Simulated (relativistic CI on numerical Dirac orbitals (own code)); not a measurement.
## Line list: Forbidden lines, Cf44+

Calculated at this level of theory: Dirac-Coulomb-Breit CI, orbitals from a KLI potential per configuration, model QED (radiative potential, 1s self-energy scaled to tabulated hydrogen-like ionisation energies), unscaled Slater integrals (own radial code, finite nucleus).

Configurations in the expansion (outside the closed core [Ar] 3d10 4d10): 4s2.4p6.4f8, 4s2.4p6.4f7.5s, 4s2.4p5.4f9, 4s.4p6.4f9, 4p6.4f9.5s. Levels of other configurations are missing.

| λ vac (Å) | Lower | Upper | Type | A (s⁻¹) | gf | Branching (%) |
| --- | --- | --- | --- | --- | --- | --- |
| 447.83 | 4s2.4p6.4f8 3F_4 [2] | 4s2.4p6.4f8 3H_4 [24] | M1 | 1.98e+03 | 5.35e-07 | 43.0 |
| 465.89 | 4s2.4p6.4f8 3F_4 [2] | 4s2.4p6.4f8 5D_3 [22] | M1 | 9.00e+03 | 2.05e-06 | 37.5 |
| 481.81 | 4s2.4p6.4f8 5G_6 [1] | 4s2.4p6.4f8 3I_7 [19] | M1 | 3.03e+03 | 1.58e-06 | 88.1 |
| 511.45 | 4s2.4p6.4f8 5G_6 [1] | 4s2.4p6.4f8 3H_5 [17] | M1 | 3.35e+04 | 1.44e-05 | 55.9 |
| 545.19 | 4s2.4p6.4f8 3P_2 [3] | 4s2.4p6.4f8 3F_2 [25] | M1 | 3.47e+04 | 7.74e-06 | 61.0 |
| 552.77 | 4s2.4p6.4f8 3F_4 [2] | 4s2.4p6.4f8 3H_5 [17] | M1 | 2.56e+04 | 1.29e-05 | 42.8 |
| 555.24 | 4s2.4p6.4f8 5G_6 [1] | 4s2.4p6.4f8 3G_5 [13] | M1 | 3.43e+04 | 1.75e-05 | 90.6 |
| 564.20 | 4s2.4p6.4f8 3F_4 [2] | 4s2.4p6.4f8 3F_3 [15] | M1 | 1.80e+04 | 6.02e-06 | 57.9 |
| 578.51 | 4s2.4p6.4f8 3P_2 [3] | 4s2.4p6.4f8 5D_3 [22] | M1 | 1.43e+04 | 5.01e-06 | 59.5 |
| 616.88 | 4s2.4p6.4f8 5G_6 [1] | 4s2.4p6.4f8 3I_7 [11] | M1 | 2.40e+04 | 2.06e-05 | 96.3 |
| 678.69 | 4s2.4p6.4f8 3P_2 [3] | 4s2.4p6.4f8 3F_2 [18] | M1 | 2.57e+04 | 8.87e-06 | 95.8 |
| 707.03 | 4s2.4p6.4f8 7F_5 [4] | 4s2.4p6.4f8 3H_5 [28] | M1 | 1.40e+04 | 1.16e-05 | 45.1 |
| 734.56 | 4s2.4p6.4f8 7F_5 [4] | 4s2.4p6.4f8 7F_4 [27] | M1 | 6.99e+04 | 5.09e-05 | 73.1 |
| 735.93 | 4s2.4p6.4f8 3F_4 [2] | 4s2.4p6.4f8 5D_4 [9] | M1 | 6.04e+04 | 4.41e-05 | 99.7 |
| 738.25 | 4s2.4p6.4f8 3P_2 [3] | 4s2.4p6.4f8 3F_3 [15] | M1 | 9.64e+03 | 5.51e-06 | 31.0 |
| 767.52 | 4s2.4p6.4f8 7F_6 [6] | 4s2.4p6.4f8 3H_5 [28] | M1 | 1.28e+04 | 1.24e-05 | 41.2 |
| 825.29 | 4s2.4p6.4f8 7F_3 [7] | 4s2.4p6.4f8 7F_4 [27] | M1 | 2.36e+04 | 2.16e-05 | 24.6 |
| 829.00 | 4s2.4p6.4f8 5G_6 [1] | 4s2.4p6.4f8 7F_6 [6] | M1 | 6.45e+04 | 8.64e-05 | 100.0 |
| 866.72 | 4s2.4p6.4f8 7F_3 [7] | 4s2.4p6.4f8 3F_2 [25] | M1 | 1.49e+04 | 8.39e-06 | 26.2 |
| 867.52 | 4s2.4p6.4f8 7F_5 [4] | 4s2.4p6.4f8 5G_4 [21] | M1 | 3.33e+04 | 3.38e-05 | 84.2 |
| 879.06 | 4s2.4p6.4f8 7F_6 [6] | 4s2.4p6.4f8 5H_6 [23] | M1 | 1.44e+04 | 2.17e-05 | 88.2 |
| 910.49 | 4s2.4p6.4f8 3F_4 [2] | 4s2.4p6.4f8 7F_3 [7] | M1 | 5.22e+04 | 4.54e-05 | 88.3 |
| 913.41 | 4s2.4p6.4f8 5G_6 [1] | 4s2.4p6.4f8 7F_5 [4] | M1 | 3.56e+04 | 4.90e-05 | 74.4 |
| 996.96 | 4s2.4p6.4f8 7F_3 [7] | 4s2.4p6.4f8 5G_4 [21] | M1 | 4.52e+03 | 6.06e-06 | 11.4 |
| 1017.9 | 4s2.4p6.4f8 7F_3 [7] | 4s2.4p6.4f8 5P_2 [20] | M1 | 2.23e+04 | 1.73e-05 | 83.7 |
| 1054.1 | 4s2.4p6.4f8 3F_4 [2] | 4s2.4p6.4f8 7F_5 [4] | M1 | 1.22e+04 | 2.24e-05 | 25.6 |
| 1082.8 | 4s2.4p6.4f8 3P_2 [3] | 4s2.4p6.4f8 5D_1 [8] | M1 | 4.37e+04 | 2.30e-05 | 96.2 |
| 1098.1 | 4s2.4p6.4f8 5D_1 [8] | 4s2.4p6.4f8 3F_2 [25] | M1 | 7.12e+03 | 6.43e-06 | 12.5 |
| 1416.0 | 4s2.4p6.4f8 7F_5 [4] | 4s2.4p6.4f8 3G_5 [13] | M1 | 2.24e+03 | 7.39e-06 | 5.9 |
| 1469.6 | 4s2.4p6.4f8 3P_2 [3] | 4s2.4p6.4f8 7F_3 [7] | M1 | 6.95e+03 | 1.57e-05 | 11.7 |

Terms are leading LS components. Brackets give the number of a level in order of energy, since labels repeat. The list gives strong lines, with weight on those to low levels, among the lowest 200 of 2909 levels, so that lines to higher ones, which can be the strongest, are missing. Levels whose partners in the same complex of configurations lie outside the list can be far off, and so can their lines. Rates are taken at the computed energies, electric ones in the length gauge.

At this charge energies of transitions that change n are usually good to better than 1 %, and those within a shell (Δn = 0) to a few per cent.

LS names give the leading component of a level, which can be under half, so a name can repeat, a term be missing and a line seem to break the LS rules.

Run time: the calculation behind this took 1.1 s (wall time) on one thread (processor not recorded).
